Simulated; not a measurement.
Compare A (`CC[SiH2]CS`) with its isomer B (`CC(C)([SiH3])S`).

Calculated with an electronic-structure code (gas phase, PBE0-D4/def2-TZVP geometries, no zero-point term in ΔE). CBS: MP2 limit from def2 TZ/QZ plus the TZ coupled-cluster correction, frozen cores. Functionals use def2-TZVPP. B3LYP here is the variant with VWN-RPA as its local correlation; programs differ in this. One conformer a species, not always the lowest.

Problem. Which isomer does CCSD(T)/CBS put lower? Give the gap. (An estimate is asked.)

Solution. The calculation gave: A, by 7.1 kcal/mol.

Problem. Give E(B) − E(A) in kcal/mol with B2PLYP, MP2/def2-TZVPP, CCSD/def2-TZVPP, B3LYP-D4, CCSD(T)/def2-TZVPP, r2SCAN-D4, PBE0-D4. (Estimate.)

Solution. The program gave: B2PLYP 8.2, MP2/def2-TZVPP 5.9, CCSD/def2-TZVPP 7.5, B3LYP-D4 8.2, CCSD(T)/def2-TZVPP 6.8, r2SCAN-D4 8.2, PBE0-D4 8.2. None reverses the order clearly.

Largest T1 diagnostic: 0.010.

The D4 term adds −1.4 kcal/mol with B3LYP and −0.6 kcal/mol with PBE0; it sums over pairs of atoms, weighted by their polarisabilities, and B3LYP, whose exchange is more repulsive, gets the larger term. In def2-TZVPP, CCSD(T) changes the Hartree–Fock value by −2.8 kcal/mol (the triples alone add −0.7 kcal/mol) and MP2 changes it by −3.6 kcal/mol.

Wall times of runs on species here (15 atoms): PBE0-D4/def2-TZVPP single point (2 runs), 2.1 to 4.2 s each; PBE0-D4/def2-TZVP relaxation (2 runs), 13 to 15 s each. They ran on one NVIDIA H100 GPU, with 2 threads of AMD EPYC 7R13. The hosts and some GPUs were shared with other jobs. The program was a development build.
